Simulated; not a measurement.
Harmonic frequencies (cm⁻¹) at PBE0-D4/def2-TZVP from the program: 25, 93, 111, 202, 202, 294, 317, 325, 360, 504, 802, 815, 848, 917, 960, 976, 980, 2267.

Each molecule was computed in one conformer, which needn't be the lowest.

Which molecule is it?
A. `N[Si](F)(F)F`
B. `C[SiH](O)F`
C. `F[SiH](F)[Si](F)(F)F`
D. `F[SiH2][SiH3]`

C.

Wall times of runs on species here: PBE0-D4/def2-TZVP vibrational analysis (4 runs), 40 s to 2.8 min each. They ran on 2 to 4 threads of AMD EPYC 9R45 (where recorded). Some shared hosts; development build.
